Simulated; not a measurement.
C4H12AgOP (`C[O][Ag-][P+](C)(C)C`) at its PBE0-D4/def2-TZVP geometry, where that method's forces vanish. Charge 0, multiplicity 1. Ag takes the def2 core potential.

```xyz
19

C     1.3090    4.0435    0.5271
O     0.1975    3.2838    0.8427
Ag   -0.0079    1.3548    0.3915
P    -0.3663   -0.8634   -0.0678
C     0.4356   -2.0409    1.0642
C    -2.1064   -1.3949   -0.0446
C     0.2092   -1.4136   -1.7036
H     2.2443    3.6776    0.9886
H     1.5051    4.1167   -0.5581
H     1.1717    5.0769    0.8862
H     0.0796   -1.8664    2.0807
H     0.2225   -3.0740    0.7783
H     1.5143   -1.8779    1.0520
H    -2.1983   -2.4592   -0.2756
H    -2.5321   -1.2019    0.9412
H    -2.6723   -0.8163   -0.7762
H     1.2814   -1.2320   -1.7911
H    -0.2957   -0.8355   -2.4789
H     0.0090   -2.4771   -1.8566
```

**Question.** What forces (eV/Å) does B3LYP-D4/def2-TZVPP give on these atoms? (An estimate is asked.)

**Answer.** The program gave:
```
C1   0.316  0.255 -0.080
O2  -0.234 -0.074  0.091
Ag3  0.005  0.047  0.016
P4  -0.001  0.038  0.008
C5   0.096 -0.116  0.133
C6  -0.196 -0.044  0.005
C7   0.069 -0.045 -0.182
H8  -0.043  0.012 -0.020
H9  -0.010 -0.007  0.047
H10  0.002 -0.043 -0.014
H11  0.027 -0.025 -0.051
H12  0.022  0.046  0.029
H13 -0.057 -0.025  0.011
H14 -0.016  0.055  0.013
H15  0.009 -0.020 -0.059
H16  0.017 -0.043  0.043
H17 -0.059 -0.020 -0.011
H18  0.034 -0.044  0.031
H19  0.019  0.055 -0.010
```

B3LYP here is the variant with VWN-RPA as its local correlation; programs differ in this.

Wall times of runs on this molecule (19 atoms): PBE0-D4/def2-TZVPP single point, 9.5 s; B3LYP-D4/def2-TZVPP single point, 13 s; PBE0-D4/def2-TZVP relaxation, 29 s. They ran on one NVIDIA H100 GPU, with 4 threads of AMD EPYC 7R13. The hosts and some GPUs were shared, and the program was a development build.
